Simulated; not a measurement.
Intended: C₃H₉Bi, charge +1, doublet, at a GFN2-xTB geometry (such geometries of metal compounds can be far from the true shape) (a state made from the parent by changing its charge; the spin is typed, not shown lowest) (core potentials on Bi), CAM-B3LYP/def2-SV(P).

Input for the program:
Input:
```yaml
crystal:
  periodic: [true, true, true]
  atoms:
    - {symbol: Bi, position_ang: [-0.00411147, -0.00322440, 0.25970890]}
    - {symbol: C, position_ang: [-1.13452425, -1.65898461, -0.78325218]}
    - {symbol: H, position_ang: [-0.81926694, -1.63952124, -1.81869232]}
    - {symbol: H, position_ang: [-2.19454387, -1.47210613, -0.69837372]}
    - {symbol: H, position_ang: [-0.88554374, -2.60966664, -0.33571842]}
    - {symbol: C, position_ang: [-0.85991308, 1.83641958, -0.73550786]}
    - {symbol: H, position_ang: [-0.98711781, 1.58728817, -1.78128736]}
    - {symbol: H, position_ang: [-0.16954009, 2.65778581, -0.61504137]}
    - {symbol: H, position_ang: [-1.81355033, 2.08156882, -0.29216606]}
    - {symbol: C, position_ang: [2.02979095, -0.14970909, -0.71441939]}
    - {symbol: H, position_ang: [1.89114326, 0.11870445, -1.75395450]}
    - {symbol: H, position_ang: [2.39472154, -1.16165233, -0.62186632]}
    - {symbol: H, position_ang: [2.71282825, 0.53886878, -0.23966192]}
basis:
  gaussian:
    orbitals: def2-SV_P_.json
hamiltonian:
  xc: cam_b3lyp
total_charge: 1
magnetization: {spin_polarized: true, initial_magnetization: 1}
```
The basis file holds def2-SV(P) in the JSON format of the Basis Set Exchange.

The log (banner, timings and long lists left out):

```
Error: YAML parse error: error: line 2 column 3: crystal: missing field `lattice` (a structure is typed as `lattice` and `atoms`, a molecule's as `atoms` in Å alone, or read from a run's directory, `checkpoint`)
 --> <input>:2:3
  |
1 | crystal:
2 |   periodic: [true, true, true]
  |   ^ crystal: missing field `lattice` (a structure is typed as `lattice` and `atoms`, a molecule's as `atoms` in Å alone, or read from a run's directory, `checkpoint`)
3 |   atoms:
4 |     - {symbol: Bi, position_ang: [-0.00411147, -0.00322440, 0.25970…
  |
```

### Question
Diagnose this run.

### Answer
periodic was left true beside a Gaussian basis. The program stops before any SCF cycle: `Error: YAML parse error: error: line 2 column 3: crystal: missing field 'lattice' (a structure is typed as 'lattice' and 'atoms', a molecule's as 'atoms' in Å alone, or read from a run's directory, 'checkpoint')`. Mend: periodic: [false, false, false].
```diff
 crystal:
-  periodic: [true, true, true]
+  periodic: [false, false, false]
   atoms:
```
The mended run converges to -333.81915 Eh.
